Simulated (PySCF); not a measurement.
Ranking problems on computed properties.

All species are isolated and taken at one optimised geometry, non-relativistic unless stated. Electronic properties by PySCF.

The conformers computed, where there is a choice (atom-mapped SMILES and torsion angles):
- `[CH2:1]=[CH:2][CH2:3][SiH2:4][O:5]/[C:6]([C:7]#[N:8])=[CH:9]\[CH3:10]`: C1–C2–C3–Si4 -104°, C2–C3–Si4–O5 45°, C3–Si4–O5–C6 50°, Si4–O5–C6–C7 9°
- `[N:1]#[C:2][C@@:3]([SiH3:4])([CH:5]=[O:6])[CH:7]1[CH2:8][CH2:9][CH2:10]1`: C2–C3–C5–O6 154°, C2–C3–C7–C8 -53°
- `[N:1]#[C:2]/[C:3]([SiH3:4])=[C:5](\[SiH2:6][F:7])[CH:8]([F:9])[F:10]`: C3–C5–Si6–F7 -163°, C3–C5–C8–F9 38°
- `[SiH3:1][O:2][SiH2:3][O:4][SiH2:5][CH:6]([Cl:7])[Cl:8]`: Si1–O2–Si3–O4 -38°, O2–Si3–O4–Si5 26°, Si3–O4–Si5–C6 -13°, O4–Si5–C6–Cl7 -176°
- `[CH3:1][O:2][SiH2:3][NH:4][c:5]1[cH:6][cH:7][cH:8][cH:9][cH:10]1`: C1–O2–Si3–N4 -179°, O2–Si3–N4–C5 180°, Si3–N4–C5–C6 -179°
- `[CH2:1]=[C:2]([SiH2:3][NH2:4])[C:5](=[O:6])[CH2:7][C:8]#[C:9][CH3:10]`: C1–C2–Si3–N4 -16°, C1–C2–C5–O6 -149°, C2–C5–C7–C8 49°, H–N4–Si3–C2 -52°, H–N4–Si3–C2 173°
- `[CH3:1][CH2:2][C@@H:3]([CH3:4])[O:5][C:6]([F:7])([F:8])[CH2:9][F:10]`: C1–C2–C3–C4 68°, C2–C3–O5–C6 113°, C3–O5–C6–F7 -60°, O5–C6–C9–F10 -55°
- `[CH3:1][CH2:2][O:3][SiH2:4][O:5][C@@H:6]1[CH2:7][C@H:8]([F:9])[O:10]1`: C1–C2–O3–Si4 -56°, C2–O3–Si4–O5 -170°, O3–Si4–O5–C6 -175°, Si4–O5–C6–C7 83°
- `[NH:1][C:2](=[O:3])[C:4]([F:5])([F:6])[C:7]([F:8])([F:9])[F:10]`: N1–C2–C4–F5 -128°, C2–C4–C7–F8 65°, H–N1–C2–O3 -1°

The conformers of `N#CC[C@@H]1C[C@H](C=O)C[SiH2]1` and `C#C[SiH2][C@H]1[SiH2]CS[SiH2]1` aren't listed.

Problem. Rank by HOMO energy, highest first (PBE0/pcSseg-1 at GFN2-xTB geometries).
A. `CO[SiH2]NC1=CC=CC=C1`
B. `[SiH3]O[SiH2]O[SiH2]C(Cl)Cl`
C. `N#C/C([SiH3])=C(\[SiH2]F)C(F)F`
D. `C#C[SiH2][C@H]1[SiH2]CS[SiH2]1`
E. `O(/C(C#N)=C\C)[SiH2]CC=C`
F. `N#CC[C@@H]1C[C@H](C=O)C[SiH2]1`
G. `N#C[C@@]([SiH3])(C=O)C1CCC1`

Solution. A (-5.92 eV), D (-6.69 eV), E (-7.04 eV), F (-7.48 eV), G (-7.91 eV), B (-8.18 eV), C (-8.76 eV).

Problem. By how much do the two ends of that ranking differ?

Solution. By 2.84 eV, between `CO[SiH2]Nc1ccccc1` and `N#C/C([SiH3])=C(\[SiH2]F)C(F)F`.

Problem. Rank by HOMO–LUMO gap, highest first (PBE0/pcSseg-1 at GFN2-xTB geometries).
A. `O([SiH2]O[SiH3])[SiH2]C(Cl)Cl`
B. `N#C[C@@]([SiH3])(C=O)C1CCC1`
C. `C(#CCC(C(=C)[SiH2]N)=O)C`
D. `[SiH2](Nc1ccccc1)OC`
E. `CC[C@@H](C)OC(F)(F)CF`
F. `CCO[SiH2]O[C@@H]1C[C@H](F)O1`

Solution. E (10.22 eV), F (8.93 eV), A (8.00 eV), B (6.49 eV), D (5.90 eV), C (5.40 eV).

Problem. Rank by dipole moment, lowest first (PBE0/pcSseg-1 at GFN2-xTB geometries).
A. `C(F)(/C([SiH2]F)=C(\[SiH3])C#N)F`
B. `CO[SiH2]Nc1ccccc1`
C. `C=C([SiH2]N)C(=O)CC#CC`
D. `C=CC[SiH2]O/C(C#N)=C\C`
E. `N#C[C@@]([SiH3])(C=O)C1CCC1`
F. `CCO[SiH2]O[C@@H]1C[C@H](F)O1`
G. `O([SiH2]C(Cl)Cl)[SiH2]O[SiH3]`

Solution. F (1.00 D), A (1.40 D), G (1.55 D), B (1.97 D), E (2.62 D), D (2.97 D), C (3.88 D).

Problem. Give the two extremes of that set in atomic units.

Solution. `CCO[SiH2]O[C@@H]1C[C@H](F)O1`: 0.39 au; `C=C([SiH2]N)C(=O)CC#CC`: 1.53 au.

Problem. Rank by smallest rotational constant, highest first (GFN2-xTB).
A. `N#C/C([SiH3])=C(\[SiH2]F)C(F)F`
B. `[NH]C(=O)C(F)(F)C(F)(F)F` [radical]
C. `C([SiH2]O/C(C#N)=C\C)C=C`
D. `CO[SiH2]Nc1ccccc1`
E. `CC[C@H](OC(CF)(F)F)C`
F. `N#C[C@@]([SiH3])(C=O)C1CCC1`

Solution. B (1.113 GHz), F (0.869 GHz), C (0.777 GHz), E (0.676 GHz), A (0.520 GHz), D (0.445 GHz).

Problem. Give the two extremes of that set in cm⁻¹.

Solution. `CO[SiH2]Nc1ccccc1`: 0.0148 cm⁻¹; `[NH]C(=O)C(F)(F)C(F)(F)F` [doublet state]: 0.0371 cm⁻¹.

Run times: 11 timed runs behind this (inputs of 11 to 21 atoms) needed 47 s to 2.5 min of wall time each (median 87 s), on one thread of various Arm Neoverse and Intel Xeon processors. The hosts were shared, so the times are rough.
